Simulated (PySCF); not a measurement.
## SMILES C#CC(=O)O/C=C/OC=O, C6H4O4

Geometry:
```tsv
atom	x (Å)	y (Å)	z (Å)
C1	4.263	0.211	0.296
C2	3.101	-0.080	0.218
C3	1.725	-0.499	0.106
O4	1.381	-1.596	-0.244
O5	0.920	0.522	0.454
C6	-0.446	0.460	0.459
C7	-1.197	-0.594	0.147
O8	-2.573	-0.646	0.159
C9	-3.358	0.372	0.483
O10	-3.042	1.476	0.814
H11	5.276	0.481	0.368
H12	-0.852	1.415	0.760
H13	-0.797	-1.550	-0.157
H14	-4.402	0.027	0.395
```

Computed with GIAO X3LYP/6-31++G** magnetisability, rotational g tensor and spin-rotation constants, non-relativistic, gas phase (PySCF). Geometry: GFN2-xTB.

(1) Give the nuclear spin-rotation constants along the inertial axes (H = +C I·J) beside the isotropic shieldings.

Answers

(1) Rotational constants 4.8718, 0.5730, 0.5127 GHz. A star marks the isotopologue with that one atom substituted, in its own axes.
```tsv
atom	isotope	Caa (kHz)	Cbb (kHz)	Ccc (kHz)	mean (kHz)	σ (ppm)
H11	1H	0.048	-0.060	-0.061	-0.024	29.6
H12	1H	-0.210	0.035	-0.047	-0.074	23.0
H13	1H	-0.216	0.035	-0.048	-0.076	23.2
H14	1H	0.331	-0.041	-0.042	0.083	23.5
C1	13C*	0.563	0.139	0.135	0.279	123.4
C2	13C*	0.167	0.157	0.167	0.164	122.2
C3	13C*	2.256	0.150	0.122	0.843	48.4
O4	17O*	-2.333	-0.352	-0.043	-0.909	-84.8
O5	17O*	-1.342	-0.166	-0.056	-0.521	121.6
C6	13C*	2.062	0.179	0.097	0.779	58.7
C7	13C*	2.049	0.177	0.098	0.774	59.5
O8	17O*	-1.287	-0.164	-0.052	-0.501	129.0
C9	13C*	2.281	0.161	0.123	0.855	42.4
O10	17O*	-2.305	-0.345	-0.042	-0.897	-77.0
```
For the geometry as given, no vibrational averaging.

Cost: the PySCF run behind this (14 atoms in its input) took 39 s (wall time) on one thread of Arm Neoverse V2, with a peak memory of 0.87 GiB. The host was shared, so the time is rough.
